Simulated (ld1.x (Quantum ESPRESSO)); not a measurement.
## Fr: TM pseudisation with LDA (PZ), scalar-relativistic reference atom.

ld1.x (Quantum ESPRESSO) 7.5 was run on this input:

```
&input
   title='Fr', zed=87., rel=1, dft='PZ', iswitch=3,
   config='[Rn] 6d0 7s1 7p0',
   nld=3, rlderiv=4.55, eminld=-2.0, emaxld=5.0, deld=0.02
 /
 &inputp
   pseudotype=2, tm=.true., lloc=-2, rcloc=3.30,
   nlcc=.false.,
   file_pseudopw='Fr.UPF', file_wfcaegen='ae.wfc', file_wfcncgen='nc.wfc', file_beta='beta', file_chi='chi'
 /
3
7S  1  0   1.00   0.00  4.20  4.20  0.0
7P  2  1   0.00   0.00  3.90  3.90  0.0
6D  3  2   0.00   0.00  4.20  4.20  0.0
 &test
   configts(1)='6d0 7s1 7p0'
 /
```

Command:

```bash
ld1.x < Fr.in > Fr.out
```

Resulting log (shortened: banner, matrices, multipoles, cross overlaps and the repeated all-electron block are left out):

```
Program LD1 v.7.5
     --------------------------- All-electron run ----------------------------

     Fr
     scalar relativistic calculation

     atomic number is 87.00
     dft =PZ   lsd =0 sic =0 latt =0  beta=0.20 tr2=1.0E-14
     Exchange-correlation= PZ
                           (   1   1   0   0   0   0   0)
     mesh =1287 r(mesh) = 100.39294 a.u. xmin = -7.00 dx = 0.01250
     1 Ry =  13.60569312 eV, c = 137.03599908

     n l     nl                  e(Ry)          e(Ha)          e(eV)
     1 0     1S 1( 2.00)     -7448.5835     -3724.2918   -101343.1413
     2 0     2S 1( 2.00)     -1362.7170      -681.3585    -18540.7087
     2 1     2P 1( 6.00)     -1151.8511      -575.9255    -15671.7321
     3 0     3S 1( 2.00)      -336.1155      -168.0577     -4573.0839
     3 1     3P 1( 6.00)      -276.7225      -138.3612     -3765.0009
     4 0     4S 1( 2.00)       -81.2566       -40.6283     -1105.5526
     4 1     4P 1( 6.00)       -61.8218       -30.9109      -841.1278
     3 2     3D 1(10.00)      -220.7834      -110.3917     -3003.9111
     5 0     5S 1( 2.00)       -16.3112        -8.1556      -221.9256
     5 1     5P 1( 6.00)       -10.5517        -5.2759      -143.5634
     4 2     4D 1(10.00)       -40.8033       -20.4017      -555.1575
     6 0     6S 1( 2.00)        -2.1091        -1.0545       -28.6953
     5 2     5D 1(10.00)        -4.2407        -2.1203       -57.6974
     4 3     4F 1(14.00)       -17.9704        -8.9852      -244.4993
     6 1     6P 1( 6.00)        -0.9071        -0.4535       -12.3411
     6 2     6D 1( 0.00)        -0.0230        -0.0115        -0.3136
     7 0     7S 1( 1.00)        -0.1717        -0.0859        -2.3363
     7 1     7P 1( 0.00)        -0.0478        -0.0239        -0.6504

     final scf error:  2.8E-15 reached in  26 iterations

     Etot =  -48492.206655 Ry,  -24246.103328 Ha, -659770.082607 eV

     Ekin =   55862.171013 Ry,   27931.085507 Ha,  760043.555992 eV
     Encl = -121872.787472 Ry,  -60936.393736 Ha,-1658163.746392 eV
     Eh   =   18349.328891 Ry,    9174.664445 Ha,  249655.337902 eV
     Exc  =    -830.919087 Ry,    -415.459544 Ha,  -11305.230109 eV

     normalization and overlap integrals

     s(1S/1S) =  1.000000  <r> =   0.0148  <r2> =    0.0003  r(max) =   0.0090
     s(2S/2S) =  1.000000  <r> =   0.0622  <r2> =    0.0046  r(max) =   0.0528
     s(2P/2P) =  1.000000  <r> =   0.0572  <r2> =    0.0040  r(max) =   0.0443
     s(3S/3S) =  1.000000  <r> =   0.1605  <r2> =    0.0295  r(max) =   0.1491
     s(3P/3P) =  1.000000  <r> =   0.1636  <r2> =    0.0311  r(max) =   0.1491
     s(4S/4S) =  1.000000  <r> =   0.3503  <r2> =    0.1384  r(max) =   0.3317
     s(4P/4P) =  1.000000  <r> =   0.3754  <r2> =    0.1600  r(max) =   0.3531
     s(3D/3D) =  1.000000  <r> =   0.1484  <r2> =    0.0258  r(max) =   0.1220
     s(5S/5S) =  1.000000  <r> =   0.7491  <r2> =    0.6276  r(max) =   0.7023
     s(5P/5P) =  1.000000  <r> =   0.8473  <r2> =    0.8070  r(max) =   0.7859
     s(4D/4D) =  1.000000  <r> =   0.3916  <r2> =    0.1766  r(max) =   0.3576
     s(6S/6S) =  1.000000  <r> =   1.7578  <r2> =    3.4669  r(max) =   1.5826
     s(5D/5D) =  1.000000  <r> =   1.0347  <r2> =    1.2230  r(max) =   0.9131
     s(4F/4F) =  1.000000  <r> =   0.3972  <r2> =    0.1864  r(max) =   0.3156
     s(6P/6P) =  1.000000  <r> =   2.2604  <r2> =    5.8109  r(max) =   1.9330
     s(6D/6D) =  1.000000  <r> =   6.5690  <r2> =   54.6863  r(max) =   4.3562
     s(7S/7S) =  1.000000  <r> =   5.3821  <r2> =   32.9705  r(max) =   4.5226
     s(7P/7P) =  1.000000  <r> =   8.1932  <r2> =   76.8715  r(max) =   6.8318

     ------------------------ End of All-electron run ------------------------

     --------------------- Generating NC pseudopotential ---------------------

      Generating local potential from pseudized AE potential:
      Matching radius rcloc =   3.3000
      Enforcing V''(0)=0 (lloc=-2)

      Local pseudo, rcloc= 3.268 Estimated cut-off energy=     3.02 Ry

      Wfc   7S  rcut= 4.196  Using Troullier-Martins method

      Wfc   7P  rcut= 3.893  Using Troullier-Martins method

      Wfc   6D  rcut= 4.196  Using Troullier-Martins method

     ------------------- End of pseudopotential generation -------------------

     Computing logarithmic derivative in   4.55107
     Computing logarithmic derivative in   4.55107
     Computing the partial wave expansion
     R is outside the sphere for l=    0 j= 0.00
     R is outside the sphere for l=    1 j= 0.00
     R is outside the sphere for l=    2 j= 0.00

     ---------------------- Testing the pseudopotential ----------------------

     Fr
     scalar relativistic calculation

     atomic number is 87.00   valence charge is  1.00
     dft =PZ   lsd =0 sic =0 latt =0  beta=0.20 tr2=1.0E-14
     mesh =1287 r(mesh) = 100.39294 xmin = -7.00 dx = 0.01250

     n l     nl             e AE (Ry)        e PS (Ry)    De AE-PS (Ry)
     3 2     6D   1( 0.00)       -0.02305       -0.02305       -0.00000
     1 0     7S   1( 1.00)       -0.17172       -0.17172        0.00000
     2 1     7P   1( 0.00)       -0.04780       -0.04780       -0.00000

     eps = 1.6E-16  iter =  4

     Etot =  -48492.206655 Ry,  -24246.103328 Ha, -659770.082607 eV
     Etotps =    -0.291252 Ry,      -0.145626 Ha,      -3.962687 eV

     Ekin =       0.097133 Ry,       0.048567 Ha,       1.321568 eV
     Encl =      -0.514758 Ry,      -0.257379 Ha,      -7.003638 eV
     Ehrt =       0.167361 Ry,       0.083681 Ha,       2.277063 eV
     Ecxc =      -0.159700 Ry,      -0.079850 Ha,      -2.172824 eV
     Epseu=       0.118711 Ry,       0.059355 Ha,       1.615144 eV

     ---------------------- End of pseudopotential test ----------------------
```

Note: ghost state, extra bound levels that the all-electron valence spectrum of the same l lacks: p at -179.0 eV. A true bound ghost makes a file unfit for plane-wave use.

Generation and configuration tests took about 2.5 s on one core of a shared server CPU.

Transferability test of the new file with ld1.x, input:

```
&input
   title='Fr', zed=87., rel=1, dft='PZ', iswitch=2,
   config='[Rn] 6d0 7s1 7p0'
 /
 &test
   file_pseudo='Fr.UPF', nconf=7,
   configts(1)='6d0 7s1 7p0',
   configts(2)='6d0 7s0.5 7p0',
   configts(3)='6d0 7s0 7p1',
   configts(4)='6d1 7s0 7p0',
   configts(5)='6d0.5 7s0.5 7p0',
   configts(6)='6d0 7s1 7p0', lsdts(6)=1,
   configts(7)='6d0 7s0.5 7p0', lsdts(7)=1
 /
```

```bash
ld1.x < Fr.test.in > Fr.test.out
```

Pseudopotential blocks of its output, shortened (energy terms left out; the distinct warnings before each block abridged to one line each):

```
     ---------------------- Testing the pseudopotential ----------------------

     n l     nl             e AE (Ry)        e PS (Ry)    De AE-PS (Ry)
     3 2     6D   1( 0.00)       -0.02305       -0.02305       -0.00000
     1 0     7S   1( 1.00)       -0.17172       -0.17172        0.00000
     2 1     7P   1( 0.00)       -0.04780       -0.04780       -0.00000

     eps = 2.9E-17  iter =  4

     Etot =  -48492.206655 Ry,  -24246.103328 Ha, -659770.082607 eV
     Etotps =    -0.291252 Ry,      -0.145626 Ha,      -3.962688 eV

     ---------------------- End of pseudopotential test ----------------------

          Warning: convergence not achieved
     Warning: n=1, l=0 expected 0 nodes, found 1
     ---------------------- Testing the pseudopotential ----------------------

     n l     nl             e AE (Ry)        e PS (Ry)    De AE-PS (Ry)
     3 2     6D   1( 0.00)       -0.15743       -0.15001       -0.00742  !
     1 0     7S   1( 0.50)       -0.30829       -0.30168       -0.00661  !
     2 1     7P   1( 0.00)       -0.15144       -0.15471        0.00327

     eps = 1.7E-04  iter =201

     Etot =  -48492.087036 Ry,  -24246.043518 Ha, -659768.455109 eV
     Etotps =    -0.175200 Ry,      -0.087600 Ha,      -2.383722 eV
     dEtot_ae =       0.119619 Ry
     dEtot_ps =       0.116052 Ry,   Delta E=       0.003567 Ry

     ---------------------- End of pseudopotential test ----------------------

          Warning: n=2, l=1 expected 0 nodes, found 1
     ---------------------- Testing the pseudopotential ----------------------

     n l     nl             e AE (Ry)        e PS (Ry)    De AE-PS (Ry)
     3 2     6D   1( 0.00)       -0.08271       -0.04894       -0.03377  !
     1 0     7S   1( 0.00)       -0.22832       -0.19728       -0.03104  !
     2 1     7P   1( 1.00)       -0.09558       -0.09052       -0.00506  !

     eps = 5.0E-15  iter = 24

     Etot =  -48492.079417 Ry,  -24246.039708 Ha, -659768.351441 eV
     Etotps =    -0.177440 Ry,      -0.088720 Ha,      -2.414196 eV
     dEtot_ae =       0.127238 Ry
     dEtot_ps =       0.113812 Ry,   Delta E=       0.013426 Ry

     ---------------------- End of pseudopotential test ----------------------

          ---------------------- Testing the pseudopotential ----------------------

     n l     nl             e AE (Ry)        e PS (Ry)    De AE-PS (Ry)
     3 2     6D   1( 1.00)       -0.04811       -0.04738       -0.00073
     1 0     7S   1( 0.00)       -0.19330       -0.18853       -0.00478
     2 1     7P   1( 0.00)       -0.07192       -0.07028       -0.00164

     eps = 3.8E-16  iter = 10

     Etot =  -48492.060233 Ry,  -24246.030117 Ha, -659768.090433 eV
     Etotps =    -0.146730 Ry,      -0.073365 Ha,      -1.996357 eV
     dEtot_ae =       0.146422 Ry
     dEtot_ps =       0.144523 Ry,   Delta E=       0.001900 Ry

     ---------------------- End of pseudopotential test ----------------------

          ---------------------- Testing the pseudopotential ----------------------

     n l     nl             e AE (Ry)        e PS (Ry)    De AE-PS (Ry)
     3 2     6D   1( 0.50)       -0.03745       -0.03733       -0.00012
     1 0     7S   1( 0.50)       -0.18385       -0.18171       -0.00213
     2 1     7P   1( 0.00)       -0.06207       -0.06161       -0.00046

     eps = 4.4E-16  iter = 11

     Etot =  -48492.133057 Ry,  -24246.066529 Ha, -659769.081256 eV
     Etotps =    -0.218120 Ry,      -0.109060 Ha,      -2.967668 eV
     dEtot_ae =       0.073598 Ry
     dEtot_ps =       0.073133 Ry,   Delta E=       0.000465 Ry

     ---------------------- End of pseudopotential test ----------------------

          ---------------------- Testing the pseudopotential ----------------------

     n l     nl             e AE (Ry)        e PS (Ry)    De AE-PS (Ry)
     3 2     6D   1( 0.00)       -0.03125       -0.03497        0.00371
     1 0     7S   1( 1.00)       -0.18325       -0.18708        0.00383
     2 1     7P   1( 0.00)       -0.05446       -0.05366       -0.00081
     3 2     6D   2( 0.00)       -0.00522       -0.00156       -0.00365
     1 0     7S   2( 0.00)       -0.14855       -0.11353       -0.03502  !
     2 1     7P   2( 0.00)       -0.03054       -0.02039       -0.01015  !

     eps = 4.3E-15  iter = 10

     Etot =  -48492.214313 Ry,  -24246.107157 Ha, -659770.186803 eV
     Etotps =    -0.303080 Ry,      -0.151540 Ha,      -4.123620 eV
     dEtot_ae =      -0.007658 Ry
     dEtot_ps =      -0.011828 Ry,   Delta E=       0.004170 Ry

     ---------------------- End of pseudopotential test ----------------------

          Warning: convergence not achieved
     ---------------------- Testing the pseudopotential ----------------------

     n l     nl             e AE (Ry)        e PS (Ry)    De AE-PS (Ry)
     3 2     6D   1( 0.00)       -0.16431       -0.15821       -0.00610  !
     1 0     7S   1( 0.50)       -0.31677       -0.30888       -0.00789  !
     2 1     7P   1( 0.00)       -0.15744       -0.15768        0.00024
     3 2     6D   2( 0.00)       -0.14641       -0.11549       -0.03092  !
     1 0     7S   2( 0.00)       -0.29500       -0.26320       -0.03180  !
     2 1     7P   2( 0.00)       -0.13976       -0.13406       -0.00570  !

     eps = 1.3E-03  iter =201

     Etot =  -48492.089547 Ry,  -24246.044774 Ha, -659768.489273 eV
     Etotps =    -0.176629 Ry,      -0.088315 Ha,      -2.403165 eV
     dEtot_ae =       0.117108 Ry
     dEtot_ps =       0.114623 Ry,   Delta E=       0.002485 Ry

     ---------------------- End of pseudopotential test ----------------------
```
